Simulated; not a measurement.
The same carbene extrusion along the group F, Cl, Br.

Isolated molecules relaxed with PBE0-D4/def2-TZVP; ΔE leaves out vibrations. CCSD(T)/CBS adds triple-zeta CCSD(T) − MP2 to the extrapolated MP2 energy (def2 sets, frozen cores). This one scheme is used for every species. Triplets are unrestricted, without spin–orbit coupling. For Br outer-core shells are correlated without core-valence functions, which leaves a few kJ/mol of doubt a bond. Scalar relativity is left out up to krypton. Each species was taken in one conformer, which may not be the lowest.

**Question.** Order these by ΔE at CCSD(T)/CBS, lowest first. (An estimate is asked.)
A. `BrC[SiH2]Br` → `[CH2]` (triplet) + `Br[SiH2]Br`
B. `ClC[SiH2]Cl` → `[CH2]` (triplet) + `Cl[SiH2]Cl`
C. `FC[SiH2]F` → `[CH2]` (triplet) + `F[SiH2]F`

**Answer.** C (+49.6 kcal/mol), B (+74.2 kcal/mol), A (+79.0 kcal/mol).

Largest T1 diagnostic: 0.012, for `F[SiH2]F`.

Wall-clock times of runs on species here: PBE0-D4/def2-TZVP vibrational analysis (6 runs), 1.9 s to 4 min each. They ran on 2 to 4 threads of various AMD EPYC, Arm Neoverse and Intel Xeon processors (where recorded). Some shared hosts; development build.
